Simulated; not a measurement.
Results of a calculation; reference values are marked as such.
Co I, configuration [Ar] 3d9 (not the ground configuration).

Level of theory: scalar-relativistic Kohn-Sham, MS2 meta-GGA, spin-polarised, spherical densities, finite nucleus; open shells are filled with parallel spins first; meta-GGA in the generalised Kohn-Sham scheme; Fermi nuclear charge, rms radius 3.7875 fm (a radial shooting solver on a logarithmic mesh with Libxc functionals).

Energy parts (eV):
| part | energy |
|---|---|
| total | -37911.668 |
| kinetic | 38400.410 |
| electron-nucleus | -90997.786 |
| Hartree | 16310.948 |
| exchange-correlation | -1625.240 |

Orbitals (lengths in bohr, moments of r in powers of bohr; r(max) is where P^2 peaks):
orbital  occ.  eigenvalue (eV)     <r^2>   r(max)
1s up       1        -7601.774  0.004240  0.03677
1s down     1        -7601.764  0.004240  0.03677
2s up       1        -898.4330   0.07654   0.2125
2s down     1        -898.0529   0.07646   0.2124
2p up       3        -764.9971   0.06211   0.1723
2p down     3        -764.6368   0.06204   0.1723
3s up       1         -98.2130    0.6957   0.6703
3s down     1         -96.9765    0.6972   0.6705
3p up       3         -60.0676    0.8034   0.6826
3p down     3         -58.8208    0.8071   0.6830
3d up       5          -2.2621     2.543   0.6853
3d down     4          -1.2571     3.385   0.6890
4s up       0          -3.6742     12.44    2.499
4s down     0          -3.5317     13.18    2.555
4p down     0          -0.5084     49.34    4.353

The highest occupied level is 3d down at -1.257 eV. The configuration is held as typed, so some empty levels lie below it. The density falls to 0.001 e/bohr^3 at r = 4.06 bohr. The electron density at the nucleus is 1.737e+04 e/bohr^3 (large components only). The spin density at the nucleus is -0.3707 e/bohr^3 (1s -0.0361, 2s -0.7191, 3s 0.3846). Summed over all electrons, <r^2> = 33.01 bohr^2, which gives a Langevin (diamagnetic) susceptibility term of -26.1 x 10^-6 cm^3/mol.

Timing: the calculation behind this took 0.26 s of wall time on one thread (processor not recorded).
